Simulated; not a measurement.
Species: Sr II. Configuration: [Kr] 5s1.

Method: Dirac Kohn-Sham, relativistic LDA (MacDonald-Vosko exchange, VWN5 correlation), spin-unpolarised, spherical densities, finite nucleus; Fermi nuclear charge, rms radius 4.224 fm; computed with a radial shooting solver on a logarithmic mesh with Libxc functionals.

Energy parts (eV):
| part | energy |
|---|---|
| total | -86326.818 |
| kinetic | 88711.228 |
| electron-nucleus | -208106.949 |
| Hartree | 35726.695 |
| exchange-correlation | -2657.793 |

Orbitals (lengths in bohr, moments of r in powers of bohr; r(90%) holds 90 % of the orbital's charge):
| orbital | occ. | eigenvalue (eV) | <r^2> | r(90%) | small-component weight |
|---|---|---|---|---|---|
| 1s1/2 | 2 | -15853.97 | 0.002081 | 0.0703 | 1.90e-02 |
| 2s1/2 | 2 | -2154.587 | 0.03522 | 0.267 | 3.81e-03 |
| 2p1/2 | 2 | -1964.817 | 0.02679 | 0.242 | 3.82e-03 |
| 2p3/2 | 4 | -1896.936 | 0.02820 | 0.247 | 3.72e-03 |
| 3s1/2 | 2 | -338.2137 | 0.2799 | 0.733 | 9.63e-04 |
| 3p1/2 | 2 | -268.8914 | 0.2835 | 0.749 | 9.13e-04 |
| 3p3/2 | 4 | -258.4557 | 0.2955 | 0.765 | 8.85e-04 |
| 3d3/2 | 4 | -135.8070 | 0.3008 | 0.806 | 7.71e-04 |
| 3d5/2 | 6 | -133.9778 | 0.3052 | 0.812 | 7.62e-04 |
| 4s1/2 | 2 | -47.2349 | 2.091 | 1.99 | 1.85e-04 |
| 4p1/2 | 2 | -30.0174 | 2.733 | 2.31 | 1.45e-04 |
| 4p3/2 | 4 | -28.8324 | 2.856 | 2.36 | 1.39e-04 |
| 5s1/2 | 1 | -8.5727 | 16.71 | 5.60 | 2.71e-05 |

The highest occupied level is 5s1/2 at -8.573 eV. For comparison, the ionisation energy in NIST's Atomic Spectra Database is 11.030 eV (measured). In exact Kohn-Sham theory the highest level is minus the ionisation energy, but local and semilocal functionals leave it too shallow, through self-interaction and a potential that decays too fast; potentials with the right tail come closer. Summed over all electrons, <r^2> = 43.36 bohr^2, which gives a Langevin (diamagnetic) susceptibility term of -34.3 x 10^-6 cm^3/mol. The electron density at the nucleus is 6.035e+04 e/bohr^3.

Beside tabulated values, note that spin-unpolarised runs miss the spin-polarisation part of the exchange energy of open shells.

The run behind this took 0.11 s on one thread (processor not recorded).
